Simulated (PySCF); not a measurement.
# Name the molecule from its bond curve

A diatomic of charge 0 contains Th. Its doublet curve at r²SCAN0 in a double-zeta basis (spin-free X2C with a Gaussian nucleus, PySCF), in eV from the separated fragments:

```json
{"R (Å)": "1.594", "E (eV)": "-3.309"}
{"R (Å)": "1.669", "E (eV)": "-4.575"}
{"R (Å)": "1.743", "E (eV)": "-5.268"}
{"R (Å)": "1.798", "E (eV)": "-5.510"}
{"R (Å)": "1.854", "E (eV)": "-5.572"}
{"R (Å)": "1.910", "E (eV)": "-5.495"}
{"R (Å)": "1.984", "E (eV)": "-5.231"}
{"R (Å)": "2.076", "E (eV)": "-4.724"}
{"R (Å)": "2.188", "E (eV)": "-4.009"}
{"R (Å)": "2.336", "E (eV)": "-3.141"}
```

The fit gives ωe = 973 cm⁻¹ and the rotational constant Bₑ = 0.3735 cm⁻¹.

Problem. Which atom is the partner?

Solution. The minimum lies at 1.849 Å, so the reduced mass is 16.8576 u Å² cm⁻¹/(Bₑ·Re²) = 13.20 u. With Th at 232.04 u the partner weighs about 14.0 u: N. The molecule is ThN.

Spin–orbit coupling is left out, which matters for elements this heavy, above all for dissociation energies. With d or f electrons several states lie close, and the lowest PBE0 determinant need not be the measured ground state.
